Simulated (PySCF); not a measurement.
C$_{4}$H$_{10}$Be (SMILES C[CH2][Be][CH2]C), singlet, at a GFN2-xTB geometry (such geometries of metal compounds can be far from the true shape).

Input for PySCF:
```python
from pyscf import gto, scf, dft

mol = gto.Mole()
mol.atom = '''
    Be   -0.09081034    0.01872497    0.20027093
    C     1.32070666   -0.71148577    0.89772379
    C     1.44251605   -2.21968855    0.60334143
    H     1.37529665   -0.60868911    1.98748926
    H     2.25915027   -0.25807647    0.55825464
    H     1.49397659   -2.40834793   -0.46683900
    H     0.58806175   -2.76629205    0.99669622
    H     2.34312134   -2.63409640    1.05933065
    C    -1.49422068    0.74726413   -0.51506015
    C    -1.24962784    2.17991526   -1.02873242
    H    -2.35133980    0.80994789    0.16505276
    H    -1.89302523    0.18258197   -1.36569797
    H    -0.47127846    2.19746894   -1.78859478
    H    -0.94010612    2.83888312   -0.22030607
    H    -2.15686075    2.59568972   -1.47010527
'''
mol.basis = 'sto-3g'
mol.verbose = 4
mol.build()

mf = dft.RKS(mol)
mf.xc = 'camb3lyp'
mf.kernel()
```

**Question.** Predict the HOMO-LUMO gap from PySCF with CAMB3LYP/STO-3G.

**Answer.** 11.37 eV

**Question.** What dipole moment does CAMB3LYP/STO-3G give?

**Answer.** 0.03 D

**Question.** What is the computed Mulliken (on the basis functions themselves) charges in atom order (CAMB3LYP/STO-3G)?

**Answer.** Be1 0.27, C2 -0.25, C3 -0.23, H4 0.07, H5 0.07, H6 0.07, H7 0.07, H8 0.07, C9 -0.25, C10 -0.23, H11 0.07, H12 0.07, H13 0.07, H14 0.07, H15 0.07

**Question.** Roughly what does it cost on one core?

**Answer.** roughly 11 core-seconds.
